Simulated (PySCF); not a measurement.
Predicted microwave data (PBE0/pcSseg-1 in PySCF (dipole) on a GFN2-xTB geometry, gas phase) for one isomer of C5H9NO2Si:

* Rotational constants: A = 2074, B = 1139, C = 881.0 MHz
* Dipole components: |μa| = 0.30 D, |μb| = 1.61 D, |μc| = 2.03 D
* Inertial defect: -113.84 u·Å²
* κ: -0.57

Task: Which candidate fits, each taken in the one conformer that was computed?
A. `[N:1]#[C:2][C@H:3]1[CH2:4][CH2:5][SiH2:6][O:7][CH2:8][O:9]1` with C2–C3–C4–C5 56°, C3–C4–C5–Si6 54°, C4–C5–Si6–O7 -62°, C5–Si6–O7–C8 64°
B. `[CH2:1]=[N:2][CH2:3][C@H:4]1[O:5][CH2:6][C:7](=[O:8])[SiH2:9]1` with C1–N2–C3–C4 137°, N2–C3–C4–O5 -89°, C3–C4–O5–C6 73°, C4–O5–C6–C7 33°, O5–C6–C7–O8 177°, C6–C7–Si9–C4 -15°
C. `[H]/[N:1]=[CH:2]/[CH2:3][C@H:4]1[O:5][CH2:6][C:7](=[O:8])[SiH2:9]1` with N1–C2–C3–C4 13°, C2–C3–C4–O5 -153°, C3–C4–O5–C6 165°, C4–O5–C6–C7 -41°, O5–C6–C7–O8 -165°, C6–C7–Si9–C4 5°
D. `[SiH3:1][CH2:2][CH2:3][O:4][c:5]1[n:6][cH:7][cH:8][o:9]1` with Si1–C2–C3–O4 -175°, C2–C3–O4–C5 -73°, C3–O4–C5–N6 -2°
E. `[OH:1][C@H:2]([CH2:3][SiH3:4])[c:5]1[n:6][cH:7][cH:8][o:9]1` with H–O1–C2–C3 76°, O1–C2–C3–Si4 180°, O1–C2–C5–N6 35°
F. `[CH2:1]=[N:2][C:3](=[CH2:4])[O:5][SiH2:6][C:7]([CH3:8])=[O:9]` with C1–N2–C3–C4 41°, N2–C3–O5–Si6 0°, C3–O5–Si6–C7 47°, O5–Si6–C7–C8 -136°

Result: F. It is C=NC(=C)O[SiH2]C(C)=O, an asymmetric top, point group C1. The candidates at the same level (rigid rotor, commonest isotopes):

```csv
SMILES,A (MHz),B (MHz),C (MHz),μa (D),μb (D),μc (D),Δ (u·Å²),point group,rotor
C=NC(=C)O[SiH2]C(C)=O,2074,1139,881.0,0.30,1.61,2.03,-113.84,C1,asymmetric top
N#C[C@H]1CC[SiH2]OCO1,1922,1370,1157,0.70,1.53,2.70,-194.90,C1,asymmetric top
[SiH3]CCOc1ncco1,4142,623.3,567.2,0.13,0.38,0.21,-41.87,C1,near-prolate asymmetric top
C=NC[C@H]1OCC(=O)[SiH2]1,1730,1417,1218,3.48,0.23,0.46,-233.96,C1,asymmetric top
O[C@H](C[SiH3])c1ncco1,1878,1209,840.1,0.59,1.91,0.26,-85.65,C1,asymmetric top
[H]/N=C/C[C@H]1OCC(=O)[SiH2]1,2806,1053,796.2,6.59,0.68,0.36,-25.22,C1,asymmetric top
```

`[SiH3]CCOc1ncco1` has A 100 % too high; `C=NC[C@H]1OCC(=O)[SiH2]1` has C 38 % too high; `N#C[C@H]1CC[SiH2]OCO1` has C 31 % too high; `O[C@H](C[SiH3])c1ncco1` has A 9 % too low; `[H]/N=C/C[C@H]1OCC(=O)[SiH2]1` has A 35 % too high. No structure here is proved a minimum.

Run times: 6 timed runs behind this (PBE0/pcSseg-1 NMR shielding; inputs of 18 atoms) took 25 to 96 s of wall time each (median 31 s), on one thread of various AMD EPYC and Arm Neoverse processors. The hosts were shared with other jobs, which can slow a run.
